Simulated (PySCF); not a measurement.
Species: C4H8N4OSi.
Structure used (GFN2-xTB), in Å, numbered top down from 1:
```
atom  x, y, z in Å
C1     2.1521   -1.3550    0.5307
C2     1.5636   -0.0364    0.1783
N3     2.3201    1.0376    0.1668
C4     1.7193    2.1884   -0.1502
N5     0.4540    2.3357   -0.4455
N6    -0.3222    1.2772   -0.4480
C7     0.1826    0.0944   -0.1488
O8    -0.5967   -0.9617   -0.1488
Si9   -2.2141   -0.9827   -0.5323
N10   -3.0127    0.1810    0.4421
H11    1.6576   -1.7495    1.4176
H12    1.9833   -2.0620   -0.2806
H13    3.2164   -1.2447    0.7169
H14    2.3346    3.0763   -0.1617
H15   -2.3012   -0.8289   -1.9859
H16   -2.5321   -2.3180   -0.0501
H17   -4.0158    0.2535    0.4026
H18   -2.5974    1.1011    0.4852
```

NICS is the negative of the GIAO shielding at a point without a nucleus: at the ring centre (0) and 1 Å above and below it (1); zz is the component along the ring normal. Level: GIAO PBE0/pcSseg-1 (PySCF, non-relativistic, gas phase) on the GFN2-xTB geometry, one conformer.

Ring bond lengths (Å), with Mayer bond orders in brackets: C2–N3 1.314 (1.57), N3–C4 1.336 (1.36), C4–N5 1.308 (1.54), N5–N6 1.313 (1.30), N6–C7 1.320 (1.44), C7–C2 1.425 (1.12).

Problem. What do the NICS probes read (ppm)?

Solution. 
| ring | type | NICS(0) | NICS(1), two faces | NICS(1)zz, two faces | rms pucker (Å) | centre to ring atoms, mean (Å) |
| --- | --- | --- | --- | --- | --- | --- |
| C2–N3–C4–N5–N6–C7 | 6-membered ring with 3 N; formal bonds all aromatic | -4.3 | -10.1 / -10.2 | -23.9 / -24.2 | 0.00 | 1.34 |

Problem. What can be read from them?

Solution. 
- C2–N3–C4–N5–N6–C7: mean NICS(1)zz -24.1 ppm, shielded, aromatic by this magnetic criterion (flat ring, no four-coordinate atom). NICS(0) lies 6 ppm above the mean NICS(1).

Problem. And the bond-length index? HOMA = 1 − mean of α(R − Ropt)² over the ring bonds, with Krygowski's 1993 parameters (CC: Ropt 1.388 Å, α 257.7 Å⁻²; CN: Ropt 1.334 Å, α 93.52 Å⁻²; NN: Ropt 1.309 Å, α 130.33 Å⁻²).

Solution. 
- C2–N3–C4–N5–N6–C7: HOMA 0.92; the largest term is that of C7–C2, α(R − Ropt)² = 0.36. The geometric and the magnetic index point the same way.

The PBE0/pcSseg-1 NMR shielding run behind this (18 atoms in its input) needed 73 s of wall time on one thread of Intel Xeon at 2.7 GHz, with a peak memory of 0.96 GiB. The host was shared, so the time is rough.
